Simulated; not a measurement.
The gradient vanishes at this geometry of [SO2F]+ (point group C2v).

```xyz
4

S      0.0546     0.0946     0.0000
O      1.4602    -0.0892     0.0000
O     -0.8074     1.2200     0.0000
F     -0.7075    -1.2253     0.0000
```
Charge +1, spin multiplicity 1.

### Question
A frequency calculation with PBE/def2-TZVP, restricted as run follows. What does it show?

### Answer
Minimum. Vibrational wavenumbers (cm⁻¹): 405, 434, 438, 869, 1203, 1501.
